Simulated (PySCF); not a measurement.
Mapped SMILES: `[CH3:1][C:2]([CH3:3])([CH3:4])[N+:5](=[O:6])[O-:7]`; H(Xn) means a hydrogen on atom n.

GIAO shifts from PySCF 2.14 on PBE0-D3(BJ)/def2-TZVP geometries (one conformer, non-relativistic, equivalent nuclei averaged), against TMS at the same level and in the same medium; PCM means IEF-PCM chloroform.

Measured (solution, not stated per compound (mostly CDCl3 or CCl4); Pretsch, Buehlmann, Badertscher, Structure Determination of Organic Compounds, 4th ed. (2009)): C2 85.2, C1/C3/C4 26.9, H(C1)/H(C3)/H(C4) 1.59 ppm.

Question: Which unscaled values do B97-2/pcSseg-2, gas; WP04/pcSseg-2, PCM; wB97X-D/pcSseg-2, PCM give, and how close are they?

Answer: 
```
            atoms  measured  B97-2/pcSseg-2, gas  WP04/pcSseg-2, PCM  wB97X-D/pcSseg-2, PCM
               C2      85.2                 87.7                99.9                   93.1
         C1/C3/C4      26.9                 30.1                31.0                   30.9
H(C1)/H(C3)/H(C4)      1.59                 1.50                1.60                   1.58
```

Mean absolute error for $^{13}$C: B97-2/pcSseg-2, gas 2.9, WP04/pcSseg-2, PCM 9.4, wB97X-D/pcSseg-2, PCM 5.9 ppm.

Mean absolute error for $^{1}$H: B97-2/pcSseg-2, gas 0.09, WP04/pcSseg-2, PCM 0.01, wB97X-D/pcSseg-2, PCM 0.01 ppm.

Wall times with 16 atoms in the input: B97-2/pcSseg-2 NMR shielding, 70 s; WP04/pcSseg-2 NMR shielding, 73 s; wB97X-D/pcSseg-2 NMR shielding, 95 s. They ran on one thread of Arm Neoverse V1. This isn't a like-for-like benchmark. The hosts were shared, so the times are rough.
